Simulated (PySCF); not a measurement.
Isomers of C6H12O.

All values: PBE0/def2-SVPD (PySCF) at GFN2-xTB geometries, gas phase, one conformer each. Core orbitals are frozen in the response; Δα² is half the sum of the squared differences of the principal polarisabilities.

(1) Rank by dipole moment, highest first.
A. `[CH3:1][C:2]1([OH:3])[CH2:4][CH2:5][CH2:6][CH2:7]1` with C1–C2–O3–H 176°, C1–C2–C4–C5 147°, C2–C4–C5–C6 -40°, C4–C5–C6–C7 39°, C5–C6–C7–C2 -24°
B. `[CH2:1]=[C:2]([CH3:3])[CH2:4][CH2:5][CH2:6][OH:7]` with C1–C2–C4–C5 -116°, C2–C4–C5–C6 175°, C4–C5–C6–O7 176°, C5–C6–O7–H 58°
C. `[CH3:1][CH2:2][CH:3]([CH:4]=[O:5])[CH2:6][CH3:7]` with C1–C2–C3–C4 65°, C2–C3–C4–O5 -119°, C2–C3–C6–C7 175°
D. `[CH3:1][CH2:2][CH2:3][C@@H:4]([CH3:5])[CH:6]=[O:7]` with C1–C2–C3–C4 -179°, C2–C3–C4–C5 167°, C3–C4–C6–O7 -7°
E. `[CH3:1][C:2]([CH3:3])([CH3:4])[CH2:5][CH:6]=[O:7]` with C2–C5–C6–O7 -2° (3,3-dimethylbutyraldehyde)

(2) Rank by HOMO–LUMO gap, highest first.
A. `[CH3:1][C:2]([CH3:3])([CH3:4])[CH2:5][CH:6]=[O:7]` with C2–C5–C6–O7 -2°
B. `[CH3:1][C:2]1([OH:3])[CH2:4][CH2:5][CH2:6][CH2:7]1` with C1–C2–O3–H 176°, C1–C2–C4–C5 147°, C2–C4–C5–C6 -40°, C4–C5–C6–C7 39°, C5–C6–C7–C2 -24° (1-methylcyclopentanol)
C. `[CH2:1]=[C:2]([CH3:3])[CH2:4][CH2:5][CH2:6][OH:7]` with C1–C2–C4–C5 -116°, C2–C4–C5–C6 175°, C4–C5–C6–O7 176°, C5–C6–O7–H 58°

(3) Rank by mean static polarisability, lowest first.
A. `[CH2:1]=[C:2]([CH3:3])[CH2:4][CH2:5][CH2:6][OH:7]` with C1–C2–C4–C5 -116°, C2–C4–C5–C6 175°, C4–C5–C6–O7 176°, C5–C6–O7–H 58°
B. `[CH3:1][C:2]1([OH:3])[CH2:4][CH2:5][CH2:6][CH2:7]1` with C1–C2–O3–H 176°, C1–C2–C4–C5 147°, C2–C4–C5–C6 -40°, C4–C5–C6–C7 39°, C5–C6–C7–C2 -24°
C. `[CH3:1][CH2:2][CH2:3][C@@H:4]([CH3:5])[CH:6]=[O:7]` with C1–C2–C3–C4 -179°, C2–C3–C4–C5 167°, C3–C4–C6–O7 -7° (2-methylpentanal)

## Answers

(1) C (3.00 D), D (2.71 D), E (2.53 D), A (1.73 D), B (1.26 D).

(2) B (8.05 eV), C (7.56 eV), A (6.63 eV).

(3) B (10.89 Å³), C (11.28 Å³), A (11.78 Å³).

All values together:

| SMILES | μ (D) | HOMO (eV) | LUMO (eV) | α (Å³) | Δα (Å³) |
| --- | --- | --- | --- | --- | --- |
| CC1(O)CCCC1 | 1.73 | -7.58 | 0.47 | 10.89 | 1.37 |
| CCC[C@@H](C)C=O | 2.71 | -7.40 | -0.76 | 11.28 | 2.68 |
| CCC(C=O)CC | 3.00 | -7.33 | -0.74 | 11.24 | 1.92 |
| C=C(C)CCCO | 1.26 | -7.17 | 0.39 | 11.78 | 3.65 |
| CC(C)(C)CC=O | 2.53 | -7.36 | -0.73 | 11.18 | 1.53 |

Conformers: `[CH3:1][C:2]1([OH:3])[CH2:4][CH2:5][CH2:6][CH2:7]1` with C1–C2–O3–H 176°, C1–C2–C4–C5 147°, C2–C4–C5–C6 -40°, C4–C5–C6–C7 39°, C5–C6–C7–C2 -24°; `[CH3:1][CH2:2][CH2:3][C@@H:4]([CH3:5])[CH:6]=[O:7]` with C1–C2–C3–C4 -179°, C2–C3–C4–C5 167°, C3–C4–C6–O7 -7°; `[CH3:1][CH2:2][CH:3]([CH:4]=[O:5])[CH2:6][CH3:7]` with C1–C2–C3–C4 65°, C2–C3–C4–O5 -119°, C2–C3–C6–C7 175°; `[CH2:1]=[C:2]([CH3:3])[CH2:4][CH2:5][CH2:6][OH:7]` with C1–C2–C4–C5 -116°, C2–C4–C5–C6 175°, C4–C5–C6–O7 176°, C5–C6–O7–H 58°; `[CH3:1][C:2]([CH3:3])([CH3:4])[CH2:5][CH:6]=[O:7]` with C2–C5–C6–O7 -2°.

Run times: 5 timed runs behind this (TDDFT PBE0/def2-SVPD; inputs of 19 atoms) took 19 to 82 s of wall time each (median 58 s), on one thread of various AMD EPYC, Arm Neoverse and Intel Xeon processors. The hosts were shared with other jobs.
